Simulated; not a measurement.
Reactions of C2H8GeSSi, SMILES `C=C[SiH2][S][GeH3]`.

Calculated with an electronic-structure code (gas phase, PBE0-D4/def2-TZVP geometries, no zero-point term in ΔE). CCSD(T)/CBS adds triple-zeta CCSD(T) − MP2 to the extrapolated MP2 energy (def2 sets, frozen cores). This one scheme is used for every species. DFT in def2-TZVPP. B3LYP here is the variant with VWN-RPA as its local correlation; programs differ in this. def2 core potentials past Kr. For Br, Ge, I outer-core shells are correlated without core-valence functions, which leaves a few kJ/mol of doubt a bond. Scalar relativity is left out up to krypton. One conformer a species, not always the lowest.

```json
{"reaction": "`C=C[SiH2][S][GeH3]` + HBr → `C=C[SiH2]Br` + `[SH][GeH3]`", "B3LYP-D4 (kJ/mol)": "-27", "CCSD/CBS(def2) (kJ/mol)": "-31"}
{"reaction": "`C=C[SiH2][S][GeH3]` + HI → `C=C[SiH2]I` + `[SH][GeH3]`", "B3LYP-D4 (kJ/mol)": "-18", "CCSD/CBS(def2) (kJ/mol)": "-23"}
{"reaction": "`C=C[SiH2][S][GeH3]` + `S[SiH](Cl)Cl` → `C=C[SiH2]S[SiH](Cl)Cl` + `[SH][GeH3]`", "B3LYP-D4 (kJ/mol)": "-7", "CCSD/CBS(def2) (kJ/mol)": "-1"}
{"reaction": "`C=C[SiH2][S][GeH3]` + `[SiH3][SiH2]S` → `[SiH3][SiH2][S][GeH3]` + `C=C[SiH2]S`", "B3LYP-D4 (kJ/mol)": "-1", "CCSD/CBS(def2) (kJ/mol)": "0"}
{"reaction": "`C=C[SiH2][S][GeH3]` + SiH₄ → `C=C[SiH3]` + `[SiH3][S][GeH3]`", "B3LYP-D4 (kJ/mol)": "11", "CCSD/CBS(def2) (kJ/mol)": "8"}
{"reaction": "`C=C[SiH2][S][GeH3]` + `OC(F)(F)F` → `FC(F)(F)[O][GeH3]` + `C=C[SiH2]S`", "B3LYP-D4 (kJ/mol)": "16", "CCSD/CBS(def2) (kJ/mol)": "17"}
{"reaction": "`C=C[SiH2][S][GeH3]` + `OC(O)O` → `OC(O)[O][GeH3]` + `C=C[SiH2]S`", "B3LYP-D4 (kJ/mol)": "24", "CCSD/CBS(def2) (kJ/mol)": "24"}
{"reaction": "`C=C[SiH2][S][GeH3]` + HCl → `Cl[SiH2][S][GeH3]` + `C=C`", "B3LYP-D4 (kJ/mol)": "-87", "CCSD/CBS(def2) (kJ/mol)": "-91"}
{"reaction": "`C=C[SiH2][S][GeH3]` → `C=C[SiH2]S` + `[GeH2]`", "B3LYP-D4 (kJ/mol)": "206", "CCSD/CBS(def2) (kJ/mol)": "215"}
{"reaction": "`C=C[SiH2][S][GeH3]` + SiH₄ → `[SiH3][SiH2][S][GeH3]` + `C=C`", "B3LYP-D4 (kJ/mol)": "5", "CCSD/CBS(def2) (kJ/mol)": "6"}
```

**Question.** Give the CCSD(T)/CBS values in the same order. (An estimate is asked.)

**Answer.** Computed: -27, -21, -2, 0, 10, 20, 26, -88, 222, 6 kJ/mol.

Largest T1 diagnostic: 0.012, for `[SiH3][SiH2][S][GeH3]`.

Wall-clock times of runs on species here (2 to 13 atoms): PBE0-D4/def2-TZVPP single point (22 runs), 0.2 to 5.5 s each on 2 to 4 threads, plus one NVIDIA H100 GPU for 2 of the runs; B3LYP-D4/def2-TZVPP single point (22 runs), 0.25 to 8 s each on 2 to 4 threads, plus one NVIDIA H100 GPU for 2 of the runs; CCSD(T)/def2-TZVPP single point (22 runs), 0.25 s to 6.8 min each on 2 to 4 threads, plus one NVIDIA H100 GPU for 2 of the runs; PBE0-D4/def2-TZVP vibrational analysis (19 runs), 1.5 s to 3.6 min each on 2 to 4 threads, plus one NVIDIA H100 GPU for one of the runs. They ran on various AMD EPYC, Arm Neoverse and Intel Xeon processors (where recorded). Some hosts and some GPUs were shared with other jobs. The program was a development build.
